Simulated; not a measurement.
Q: Successive ionisation energies (eV) of one element, from differences of total energies of ions in their ground configurations, starting at charge 22: 509.24, 535.52, 549.75, 752.82, 787.37, 822.20, 857.25, 892.45, 937.56, 974.18, 1011.1, 1048.1, 1085.4, 1311.0, 1350.9, 1390.5, 1440.3, 1481.3, 1521.9, 1781.8, 1830.5, 2176.2. Calculated with a radial shooting solver on a logarithmic mesh with Libxc functionals: scalar-relativistic Kohn-Sham, exchange-only LDA, spin-polarised, spherical densities, point nucleus; open shells are filled with parallel spins first (spin-orbit coupling, left out, can overturn this in heavy ions). Which element is it?

A: Lawrencium (Z = 103). The first species listed is Lr22+ in [Hg] 5f1, the last Lr43+ in [Kr] 4d10 4f14.

Timing: 23 timed runs behind this needed 0.24 to 0.36 s of wall time each (median 0.3 s), on one thread (processor not recorded).
